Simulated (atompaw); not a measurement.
Logarithmic derivatives: Si, PAW (atompaw)

| Property | Result |
| --- | --- |
| Element | silicon (Si) |
| Generator | atompaw 4.2.0.5 |
| Type | PAW |
| Functional | LDA (PW92) |
| Relativity | scalar-relativistic |
| Frozen core | [Ne] |
| Valence charge | 4 |
| Reference configuration | 3s2 3p1.75 (charge +0.25) |
| Partial waves | 3s (bound): rc 1.90 bohr; 3s channel at -0.6 Ry: rc 1.90 bohr; 3p (bound): rc 2.50 bohr; 3p channel at 0.3 Ry: rc 2.50 bohr; 3d channel at 0.05 Ry: rc 2.30 bohr; 3d channel at 1.45 Ry: rc 2.30 bohr |
| Local potential | troulliermartins scheme with l = 3 at 0 Ry, radius 1.80 bohr |
| Core correction | smooth core density matched at 2.25 bohr |
| Augmentation charge | besselshape compensation charge, radius 2.00 bohr; PAW radius 2.50 bohr; waves and projectors: custom polynom vanderbiltortho |

The phase is arctan(r·u′/u) with u = r·R(r), unwrapped; energies in Ry, scanned from -3 to 5 Ry. A pole is an energy at which the radial function vanishes at the test radius. The pseudo phase is shifted by a multiple of π to meet the all-electron one at the reference energy, and phase errors are pseudo minus all-electron; the curves can meet again beyond the range given. Levels narrower than the energy grid can be missing from the lists of poles.

**Question.** For each channel, where are the poles, and over which energies does the pseudopotential scatter like the atom?

**Answer.**

```csv
channel,radius (bohr),reference energy (Ry),"poles, all-electron","poles, pseudo",unbroken range about the reference energy with phases within 0.05 rad,phase error 1 Ry above the reference energy (rad)
s,2.50,-0.94,0.14,0.14,below 3.4,+0.000
p,2.50,-0.43,1.00,1.00,below 3.7,-0.000
d,2.50,0.05,1.99,1.99,the whole range,+0.000
```

Note: ghost state, extra bound levels that the all-electron valence spectrum of the same l lacks: s at -54.0 eV. A true bound ghost makes a file unfit for plane-wave use.

Phases in the p channel:

```
E (Ry)  all-electron  pseudo
 -3.00         1.298   1.298
 -2.52         1.260   1.260
 -2.04         1.202   1.202
 -1.56         1.099   1.099
 -1.08         0.860   0.860
 -0.60         0.058   0.058
 -0.12        -1.046  -1.046
  0.36        -1.396  -1.396
  0.84        -1.538  -1.538
  1.32        -1.624  -1.624
  1.80        -1.692  -1.693
  2.28        -1.763  -1.764
  2.76        -1.856  -1.859
  3.24        -2.011  -2.023
  3.72        -2.372  -2.426
  4.20        -3.317  -3.467
  4.68        -4.097  -4.177
```

Cost: the atompaw run behind this took 1.2 s of wall time on one thread (processor not recorded).
